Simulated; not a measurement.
Species: Bk76+. Configuration: [Ar] 3d3. Method: non-relativistic Kohn-Sham, TPSS, spin-polarised, spherical densities, point nucleus; open shells are filled with parallel spins first (spin-orbit coupling, left out, can overturn this in heavy ions); meta-GGA in the generalised Kohn-Sham scheme; relativity is left out, which matters for an element this heavy; computed with a radial shooting solver on a logarithmic mesh with Libxc functionals.

Normalised radial functions P(r) = r R(r), r in bohr:

```
   r/bohr * 3p down, o 3d down (the largest magnitude, 2.92, reaches the edge; | marks zero, & curves that meet)
 0.001237                             &
 0.001703                             &
 0.002365                             &
 0.003283                             o*
 0.004557                             o*
 0.006326                             o  *
 0.008711                             o   *
  0.01209                             |o     *
  0.01679                             | o        *
   0.0233                             |  o           *
  0.03209                             |      o         *
  0.04455                             |           o *
  0.06185                             |  *                o
  0.08585                *            |                         o
   0.1182   *                         |                          o
   0.1641    *                        |                   o
   0.2278                *            |        o
   0.3163                          *  | o
   0.4356                             &
```

3p down: eigenvalue -10097.1 eV, 1 radial node at r = 0.0660 bohr, <r> = 0.144 bohr, 90 % of the charge inside 0.212 bohr. 3d down (empty): eigenvalue -9705.9 eV, 0 radial nodes, <r> = 0.123 bohr, 90 % of the charge inside 0.188 bohr.

Cost: the calculation behind this needed 0.11 s on one thread (processor not recorded).
